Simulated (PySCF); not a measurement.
# Inner-shell spinors of the heavy atoms in `[F][Sb]([F])[F]`, F$_{3}$Sb

Bonds: Sb1-F2 1.918 Å, Sb1-F3 1.918 Å, Sb1-F4 1.918 Å.

[PySCF 2.14 with density-fitted X2C routines: core levels; PBE0/pcJ-1 (dyall-v2z on Sb), gas phase, Gaussian nuclear model, PBE0-D3(BJ)/def2-SVP geometry]

Spinor energies are not binding energies: they lack relaxation and carry the functional's self-interaction error, while the splittings of deep shells compare well with spectra.

**Question.** List the spinor energies −ε of Sb1 between 25 eV and 9 keV with their spin–orbit splittings (2c X2C, spin–orbit coupling included (SNSO)).

**Answer.** 
```csv
shell,−ε (eV),splitting (eV)
2s,4644.1,
2p1/2,4341.5,251.36
2p3/2,4090.2,
3s,923.0,
3p1/2,799.2,46.89
3p3/2,752.3,
3d3/2,534.3,9.60
3d5/2,524.7,
4s,158.32,
4p1/2,115.89,8.70
4p3/2,107.19,
4d3/2,39.75,1.27
4d5/2,38.48,
```

**Question.** What binding energies does ΔSCF with one localised hole give?

**Answer.** 
```
atom   line  binding energy (eV)  −ε less binding energy (eV)  partner line (eV)
 Sb1  3d5/2               536.97                       -12.30       3d3/2 546.57
```

−ε falls short of the binding energy where the functional's self-interaction lifts the orbital by more than relaxation lowers the ion. The partner line adds the orbital splitting. Absolute values are off by a few eV, shifts between compounds are better.

Time and hardware: the PySCF run behind this (4 atoms in its input) took 44 s of wall time on one thread of Arm Neoverse V1, with a peak memory of 0.83 GiB. The host was shared with other jobs.
